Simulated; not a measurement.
Ac XXVI, configuration [Kr] 4d10 4f14 5s2 5p2 (the NIST ground configuration). All-electron calculation, non-relativistic Kohn-Sham, LB94 model potential, spin-polarised, spherical densities, point nucleus; open shells are filled with parallel spins first (spin-orbit coupling, left out, can overturn this in heavy ions); relativity is left out, which matters for an element this heavy. Program: a radial shooting solver on a logarithmic mesh with Libxc functionals.

Normalised radial functions P(r) = r R(r), r in bohr:

r           5p up  5p down
0.001088   0.0023   0.0023
0.001247   0.0030   0.0030
0.001417   0.0038   0.0039
0.001624   0.0050   0.0050
0.001845   0.0064   0.0064
0.002114   0.0083   0.0083
0.002403   0.0105   0.0106
0.002753   0.0136   0.0137
0.003129   0.0173   0.0174
0.003585   0.0223   0.0224
0.004074   0.0281   0.0283
0.004668   0.0359   0.0362
0.005305   0.0451   0.0454
0.006078   0.0571   0.0576
0.006908   0.0710   0.0716
0.007914   0.0890   0.0897
0.008995   0.1094   0.1103
0.01031    0.1351   0.1362
0.01171    0.1634   0.1647
0.01342    0.1978   0.1994
0.01525    0.2340   0.2359
0.01747    0.2758   0.2779
0.01986    0.3166   0.3191
0.02275    0.3591   0.3619
0.02586    0.3948   0.3979
0.02963    0.4232   0.4265
0.03367    0.4351   0.4386
0.03858    0.4251   0.4285
0.04384    0.3877   0.3907
0.05023    0.3119   0.3144
0.05709    0.2039   0.2055
0.06541    0.0521   0.0526
0.07434   -0.1166  -0.1175
0.08517   -0.3047  -0.3071
0.0968    -0.4643  -0.4679
0.1109    -0.5807  -0.5853
0.126     -0.6078  -0.6126
0.1444    -0.5220  -0.5261
0.1641    -0.3261  -0.3287
0.188     -0.0166  -0.0168
0.2137     0.3203   0.3228
0.2448     0.6462   0.6512
0.2783     0.8399   0.8464
0.3188     0.8516   0.8581
0.3624     0.6487   0.6538
0.4151     0.2296   0.2316
0.4718    -0.2810  -0.2827
0.5406    -0.8245  -0.8301
0.6144    -1.2186  -1.2260
0.7039    -1.4207  -1.4258
0.8       -1.3839  -1.3833
0.9166    -1.1499  -1.1435
1.042     -0.8352  -0.8268
1.193     -0.5058  -0.4989
1.356     -0.2677  -0.2634
1.554     -0.1124  -0.1104
1.766     -0.0406  -0.0398
2.024     -0.0108  -0.0106
2.3       -0.0024  -0.0024

5p up: eigenvalue -710.98 eV, 3 radial nodes at r = 0.0682, 0.189, 0.441 bohr, <r> = 0.746 bohr, 90 % of the charge inside 1.04 bohr. 5p down (empty): eigenvalue -710.53 eV, 3 radial nodes at r = 0.0682, 0.189, 0.441 bohr, <r> = 0.743 bohr, 90 % of the charge inside 1.04 bohr.

The run behind this needed 0.21 s (wall time) on one thread (processor not recorded).
